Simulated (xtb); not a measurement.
Br3Pb, charge -1, singlet, geometry from GFN2-xTB (such geometries of metal compounds can be far from the true shape).

Input for xtb:
```
$ xtb mol.xyz --gfn 1 --chrg -1 --alpb benzene --json

# file mol.xyz
4

Pb     0.00381371    -0.00015158     0.64375725
Br     0.60057734    -2.35520043    -0.50687391
Br     1.73497476     1.70048433    -0.51263926
Br    -2.34448708     0.65507125    -0.48871810
```

Problem. What is the computed total energy (GFN1-xTB with ALPB(benzene) run with xtb)?

Solution. -13.6785 Eh

Problem. Predict the HOMO-LUMO gap from GFN1-xTB with ALPB(benzene).

Solution. 4.54 eV

Problem. Predict the partial charges in atom order from GFN1-xTB with ALPB(benzene).

Solution. Pb1 0.23, Br2 -0.41, Br3 -0.41, Br4 -0.41
